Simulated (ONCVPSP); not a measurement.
**Pseudopotential generation for Sn (Z = 50): ONCV, PBEsol, scalar-relativistic.**

Input for ONCVPSP 4.0.1:

```
# ATOM AND REFERENCE CONFIGURATION
# atsym  z   nc   nv     iexc    psfile
  Sn 50.00    9    2  -116133      upf
#
#   n    l    f
    1    0    2.00
    2    0    2.00
    2    1    6.00
    3    0    2.00
    3    1    6.00
    3    2   10.00
    4    0    2.00
    4    1    6.00
    4    2   10.00
    5    0    2.00
    5    1    1.00
#
# PSEUDOPOTENTIAL AND OPTIMIZATION
# lmax
    1
#
#   l,   rc,      ep,       ncon, nbas, qcut
    0    1.50    0.00    4    8    5.20
    1    2.00    0.00    3    6    4.60
#
# LOCAL POTENTIAL
# lloc, lpopt,  rc(5),   dvloc0
    4    2    1.00    1.00
#
# VANDERBILT-KLEINMAN-BYLANDER PROJECTORs
# l, nproj, debl
    0    2    2.30
    1    2    1.40
#
# MODEL CORE CHARGE
# icmod, fcfact, rcfact
    2    0.25    1.15
#
# LOG DERIVATIVE ANALYSIS
# epsh1, epsh2, depsh
   -2.00    5.00    0.02
#
# OUTPUT GRID
# rlmax, drl
    6.00    0.01
#
# TEST CONFIGURATIONS
# ncnf
    4
# nvcnf
#   n    l    f
    2
    5    0    2.00
    5    1    2.00
#
    2
    5    0    2.00
    5    1    0.00
#
    2
    5    0    1.00
    5    1    0.00
#
    2
    5    0    1.00
    5    1    3.00
#
```

Command:

```bash
oncvpsp.x < Sn.dat > Sn.out
```

Output (shortened: citation, most of the input echo, consistency checks and plot data are left out):

```
ONCVPSP  (Optimized Norm-Conservinng Vanderbilt PSeudopotential)
scalar-relativistic version 4.0.1

#   n    l    f        energy (Ha)
    1    0    2.00    -1.0659904E+03
    2    0    2.00    -1.6118607E+02
    2    1    6.00    -1.4475178E+02
    3    0    2.00    -3.1333378E+01
    3    1    6.00    -2.5963786E+01
    3    2   10.00    -1.7691743E+01
    4    0    2.00    -5.2095860E+00
    4    1    6.00    -3.5859849E+00
    4    2   10.00    -1.2415349E+00
    5    0    2.00    -6.5725532E-01
    5    1    1.00    -3.7793877E-01

Reference configufation results
  iterations    26
  all-electron total energy (Ha)   -6.17419923D+03

Begin loop to  construct optimized pseudo wave functions
and semi-local pseudopoentials for all angular momenta

   Wellstate for l =  0  n =  7
     eigenvalue =   1.6427
     asymptotic potential =   2.1427
     half-point radius =  3.9231

Calculating optimized projector #   1

 for l=   0

    Fraction of norm inside rc  0.129698
    Optimizing pswf for qcut=   5.20 a_B^-1,  ecut=  13.53 Ha

optimize: ERROR ps0norm > uunorm, code will stop
```

The run stopped because the continuity conditions at rc already need more norm inside rc than the all-electron wave has, so norm conservation cannot be met.

The run took about 0.38 s on one core of a shared server CPU.
